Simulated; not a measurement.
Ra2+, configuration [Rn].

All-electron calculation, Dirac Kohn-Sham, PBE, spin-unpolarised, spherical densities, point nucleus. Program: a radial shooting solver on a logarithmic mesh with Libxc functionals.

Energy parts (hartree):
| part | energy |
|---|---|
| total | -25049.7016 |
| kinetic | 30050.3999 |
| electron-nucleus | -64070.4254 |
| Hartree | 9411.7452 |
| exchange-correlation | -441.4213 |

Orbitals (lengths in bohr, moments of r in powers of bohr):
orbital  occ.  eigenvalue (hartree)       <r^4>
1s1/2       2             -3823.239   2.468e-07
2s1/2       2             -702.2337  0.00003427
2p1/2       2             -676.0029  0.00001987
2p3/2       4             -562.9369  0.00003509
3s1/2       2             -174.4902    0.001224
3p1/2       2             -162.6221    0.001048
3p3/2       4             -136.8833    0.001588
3d3/2       4             -117.8520    0.001019
3d5/2       6             -112.5177    0.001150
4s1/2       2             -43.14221     0.02557
4p1/2       2             -37.87768     0.02641
4p3/2       4             -31.32545     0.03882
4d3/2       4             -22.87171     0.04217
4d5/2       6             -21.65532     0.04706
4f5/2       6             -10.59092     0.05618
4f7/2       8             -10.28850     0.05937
5s1/2       2              -9.32359      0.5076
5p1/2       2              -7.36893      0.6332
5p3/2       4              -5.93213      0.9482
5d3/2       4              -3.10345       1.844
5d5/2       6              -2.89949       2.095
5f5/2       0              -0.30527       113.5
5f7/2       0              -0.29499       130.9
6s1/2       2              -1.72669       14.10
6p1/2       2              -1.20776       24.32
6p3/2       4              -0.99560       38.80
6d3/2       0              -0.43710       198.3
6d5/2       0              -0.42119       223.8
7s1/2       0              -0.46196       416.3

The highest occupied level is 6p3/2 at -27.092 eV. For comparison, the ionisation energy in NIST's Atomic Spectra Database is 31 eV (theoretical). In exact Kohn-Sham theory the highest level is minus the ionisation energy, but local and semilocal functionals leave it too shallow, through self-interaction and a potential that decays too fast; potentials with the right tail come closer. The density falls to 0.001 e/bohr^3 at r = 3.93 bohr. Summed over all electrons, <r^2> = 57.76 bohr^2, which gives a Langevin (diamagnetic) susceptibility term of -45.8 x 10^-6 cm^3/mol.

Cost: the calculation behind this took 0.29 s of wall time on one thread of Arm Neoverse N1. The host was shared, so the time is rough.
